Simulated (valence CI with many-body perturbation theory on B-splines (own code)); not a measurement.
# Og85+: E2, M1 decay

Computed by valence CI with perturbative core correlation (CI+MBPT): five valence electrons over a frozen Dirac-Fock core [Ar] 3d10, a basis of 11 s, 11 p, 10 d, 8 f, 5 g, 2 h functions for each j, with the one-electron correlation potential Σ1 (screened to all orders), the two-electron term Σ2, the three-electron term Σ3, Breit, model QED; selected single and double excitations, second order for the rest, scaled by the run's own slope (own B-spline code, finite nucleus).

The last digits are not significant, and no measured levels were compared; by estimate large intervals hold to a few tenths of a per cent, small ones and those within an open d or f shell to about a per cent. Among the levels kept, up to 2300 cm⁻¹ of a level comes from second order outside the variational space, and about a tenth of that is noise between levels of different J, which matters for small intervals. The start configuration was taken from a lighter ion of the sequence.

Lines 1 to 39 of 39 in falling wavelength, among levels below 2788.2 eV, chosen from the decays that carry over 1 % of a level's rate. Wavelengths and rates use the calculated energies. Electric multipoles are in the length gauge, E1 and E2 with the static RPA response of the core. S is in atomic units (e²a₀⁴ for E2 and M2, e²a₀⁶ for E3), for M1 in squared Bohr magnetons. Weak lines are less certain than strong ones. Lines between different terms over intervals too small for the method are left out, as are lines whose strength nearly cancels. The highest levels of a list are the least certain.

Levels are named by their leading jj configuration (3d3/2^4 stands for four electrons in 3d with j = 3/2), which in mixed levels can hold well under half, so a name can repeat and another be missing. Letters in brackets count levels of one name in rising energy.

| λ vac (nm) | Upper | Lower | Type | A (s⁻¹) | S (a.u.) |
| --- | --- | --- | --- | --- | --- |
| 0.9679 | (4s^2 4p1/2 4p3/2 4d5/2) J=7/2 [a] | (4s^2 4p1/2^2 4d5/2) J=5/2 | M1 | 9.36e+09 | 2.52e+00 |
| 0.9679 | (4s^2 4p1/2 4p3/2 4d5/2) J=7/2 [a] | (4s^2 4p1/2^2 4d5/2) J=5/2 | E2 | 5.50e+08 | 3.34e-04 |
| 0.9601 | (4s^2 4p1/2 4p3/2 4d5/2) J=9/2 | (4s^2 4p1/2^2 4d5/2) J=5/2 | E2 | 3.91e+09 | 2.85e-03 |
| 0.9566 | (4s^2 4p1/2 4p3/2 4d3/2) J=5/2 [a] | (4s^2 4p1/2^2 4d3/2) J=3/2 | M1 | 4.99e+09 | 9.72e-01 |
| 0.9566 | (4s^2 4p1/2 4p3/2 4d3/2) J=5/2 [a] | (4s^2 4p1/2^2 4d3/2) J=3/2 | E2 | 2.14e+09 | 9.20e-04 |
| 0.9548 | (4s^2 4p1/2 4p3/2 4d3/2) J=1/2 [a] | (4s^2 4p1/2^2 4d3/2) J=3/2 | M1 | 1.03e+10 | 6.62e-01 |
| 0.9542 | (4s^2 4p1/2 4p3/2^2) J=3/2 | (4s^2 4p1/2^2 4p3/2) J=3/2 | M1 | 1.62e+10 | 2.08e+00 |
| 0.9542 | (4s^2 4p1/2 4p3/2^2) J=3/2 | (4s^2 4p1/2^2 4p3/2) J=3/2 | E2 | 2.10e+09 | 5.93e-04 |
| 0.9523 | (4s^2 4p3/2^3) J=3/2 | (4s^2 4p1/2 4p3/2^2) J=1/2 | M1 | 4.02e+09 | 5.15e-01 |
| 0.9523 | (4s^2 4p3/2^3) J=3/2 | (4s^2 4p1/2 4p3/2^2) J=1/2 | E2 | 2.80e+09 | 7.83e-04 |
| 0.9492 | (4s^2 4p1/2 4p3/2 4d3/2) J=7/2 | (4s^2 4p1/2^2 4d3/2) J=3/2 | E2 | 4.37e+09 | 2.40e-03 |
| 0.9478 | (4s^2 4p1/2 4p3/2^2) J=5/2 | (4s^2 4p1/2^2 4p3/2) J=3/2 | E2 | 7.64e+09 | 3.13e-03 |
| 0.9478 | (4s^2 4p1/2 4p3/2^2) J=5/2 | (4s^2 4p1/2^2 4p3/2) J=3/2 | M1 | 2.70e+09 | 5.11e-01 |
| 0.9424 | (4s^2 4p3/2^3) J=3/2 | (4s^2 4p1/2 4p3/2^2) J=5/2 | E2 | 1.18e+10 | 3.14e-03 |
| 0.9424 | (4s^2 4p3/2^3) J=3/2 | (4s^2 4p1/2 4p3/2^2) J=5/2 | M1 | 4.16e+09 | 5.17e-01 |
| 0.9380 | (4s^2 4p1/2 4p3/2^2) J=1/2 | (4s^2 4p1/2^2 4p3/2) J=3/2 | M1 | 8.38e+09 | 5.13e-01 |
| 0.9380 | (4s^2 4p1/2 4p3/2^2) J=1/2 | (4s^2 4p1/2^2 4p3/2) J=3/2 | E2 | 5.50e+09 | 7.13e-04 |
| 0.9362 | (4s^2 4p3/2^3) J=3/2 | (4s^2 4p1/2 4p3/2^2) J=3/2 | M1 | 1.67e+10 | 2.03e+00 |
| 0.9362 | (4s^2 4p3/2^3) J=3/2 | (4s^2 4p1/2 4p3/2^2) J=3/2 | E2 | 2.34e+09 | 6.02e-04 |
| 0.6765 | (4s 4p1/2^2 4d3/2 4f5/2) J=7/2 [a] | (4s^2 4p1/2^2 4f5/2) J=5/2 | E2 | 3.13e+09 | 3.17e-04 |
| 0.6723 | (4s 4p1/2^2 4d3/2 4f5/2) J=9/2 | (4s^2 4p1/2^2 4f5/2) J=5/2 | E2 | 2.41e+10 | 2.96e-03 |
| 0.6723 | (4s 4p1/2^2 4d3/2 4d5/2) J=9/2 | (4s^2 4p1/2^2 4d5/2) J=5/2 | E2 | 1.65e+10 | 2.02e-03 |
| 0.6720 | (4s 4p1/2^2 4p3/2 4d3/2) J=5/2 [a] | (4s^2 4p1/2^2 4p3/2) J=3/2 | E2 | 1.34e+10 | 9.87e-04 |
| 0.6711 | (4s 4p1/2^2 4d3/2^2) J=3/2 | (4s^2 4p1/2^2 4d3/2) J=3/2 | E2 | 1.26e+10 | 6.11e-04 |
| 0.6681 | (4s 4p1/2^2 4p3/2 4d3/2) J=7/2 | (4s^2 4p1/2^2 4p3/2) J=3/2 | E2 | 2.46e+10 | 2.34e-03 |
| 0.6671 | (4s 4p1/2^2 4d3/2^2) J=5/2 | (4s^2 4p1/2^2 4d3/2) J=3/2 | E2 | 4.71e+10 | 3.33e-03 |
| 0.6620 | (4s 4p1/2^2 4d3/2^2) J=1/2 | (4s^2 4p1/2^2 4d3/2) J=3/2 | E2 | 4.01e+10 | 9.11e-04 |
| 0.5897 | (4s 4p1/2^2 4d5/2^2) J=7/2 | (4s^2 4p1/2^2 4d5/2) J=5/2 | E2 | 1.13e+11 | 5.76e-03 |
| 0.5895 | (4s 4p1/2^2 4d5/2^2) J=3/2 | (4s^2 4p1/2^2 4d5/2) J=5/2 | E2 | 9.62e+10 | 2.44e-03 |
| 0.5882 | (4s 4p1/2^2 4d3/2 4d5/2) J=3/2 [b] | (4s^2 4p1/2^2 4d3/2) J=3/2 | E2 | 4.21e+10 | 1.06e-03 |
| 0.5879 | (4s 4p1/2^2 4d3/2 4d5/2) J=1/2 | (4s^2 4p1/2^2 4d3/2) J=3/2 | E2 | 7.53e+10 | 9.45e-04 |
| 0.5871 | (4s 4p1/2^2 4p3/2 4d5/2) J=1/2 | (4s^2 4p1/2^2 4p3/2) J=3/2 | E2 | 6.75e+10 | 8.40e-04 |
| 0.5610 | (4s^2 4p1/2 4d5/2 4f5/2) J=7/2 [b] | (4s^2 4p1/2^2 4d5/2) J=5/2 | E2 | 8.50e+10 | 3.37e-03 |
| 0.5603 | (4s^2 4p1/2 4d5/2 4f5/2) J=5/2 [b] | (4s^2 4p1/2^2 4d5/2) J=5/2 | E2 | 7.33e+10 | 2.17e-03 |
| 0.5589 | (4s^2 4p1/2 4d5/2 4f5/2) J=9/2 [b] | (4s^2 4p1/2^2 4d5/2) J=5/2 | E2 | 6.33e+10 | 3.08e-03 |
| 0.5586 | (4s^2 4p1/2 4d5/2 4f5/2) J=3/2 [b] | (4s^2 4p1/2^2 4d5/2) J=5/2 | E2 | 7.77e+10 | 1.51e-03 |
| 0.5579 | (4s^2 4p1/2 4p3/2 4f5/2) J=1/2 | (4s^2 4p1/2^2 4p3/2) J=3/2 | E2 | 7.47e+10 | 7.21e-04 |
| 0.5574 | (4s^2 4p1/2 4d5/2 4f5/2) J=1/2 [b] | (4s^2 4p1/2^2 4d5/2) J=5/2 | E2 | 8.14e+10 | 7.83e-04 |
| 0.5568 | (4s^2 4p1/2 4d3/2 4f5/2) J=1/2 | (4s^2 4p1/2^2 4d3/2) J=3/2 | E2 | 8.01e+10 | 7.66e-04 |

Run time: a run of the calculation behind this took 4.3 min of wall time on one thread of Arm Neoverse V1. The host was shared with other jobs, which can slow a run.
